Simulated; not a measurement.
Consider the ligand exchange at the Al–N bond: `[CH3][Al]([NH2])[OH]` + H₂Se → `[CH3][Al]([OH])[SeH]` + NH₃.

Program: an electronic-structure code. Geometries: PBE0-D4/def2-TZVP. ΔE: electronic, gas phase. CCSD(T)/CBS is the MP2 limit (def2-TZVPP, def2-QZVPP) plus CCSD(T) − MP2 in def2-TZVPP, frozen cores. This one scheme is used for every species. Functionals use def2-TZVPP. For Se outer-core shells are correlated without core-valence functions, which leaves a few kJ/mol of doubt a bond. Scalar relativity is left out up to krypton. Each species was taken in one conformer, which may not be the lowest.

Task: Is it downhill or uphill in electronic energy at CCSD(T)/CBS, and by how much? (An estimate is asked.)

Result: The calculation gave: Downhill: ΔE = -0.37 eV.

Task: What do these levels give: LDA (SPW92), revPBE-D4, r2SCAN-D4, r2SCANh-D4, B2PLYP, revPBE, BLYP, r2SCANh, CAM-B3LYP, HF/def2-SVP, MP2/def2-TZVPP, HF/def2-QZVPP? (Estimate.)

Result: Computed: LDA (SPW92) -0.33, revPBE-D4 -0.40, r2SCAN-D4 -0.37, r2SCANh-D4 -0.38, B2PLYP -0.32, revPBE -0.41, BLYP -0.28, r2SCANh -0.37, CAM-B3LYP -0.25, HF/def2-SVP -0.31, MP2/def2-TZVPP -0.38, HF/def2-QZVPP -0.31 eV.

Largest T1 diagnostic among the species: 0.011.

At CCSD(T), def2-SVP lies +0.07 eV from the extrapolated value and def2-TZVPP +0.02 eV. Leaving LDA and LC-ωPBE aside and taking each functional with its dispersion term where it has one, the values, not all of them listed here, spread over 0.16 eV, from HSE06-D4 to CAM-B3LYP-D4. LDA lies +0.06 eV from PBE without D4.

Wall times of runs on species here (3 to 10 atoms): LC-wPBE/def2-TZVPP single point (3 runs), 0.72 to 2.3 s each on 2 to 4 threads; CAM-B3LYP-D4/def2-TZVPP single point (4 runs), 0.56 to 3.5 s each on 2 to 4 threads; CCSD(T)/def2-QZVPP single point (2 runs), 7.5 to 10 s each on 2 threads; PBE0-D4/def2-TZVP vibrational analysis (4 runs), 4.5 s to 2.2 min each on 2 to 4 threads. The processor was AMD EPYC 7R13 (where recorded). Some hosts were shared, and the program was a development build.
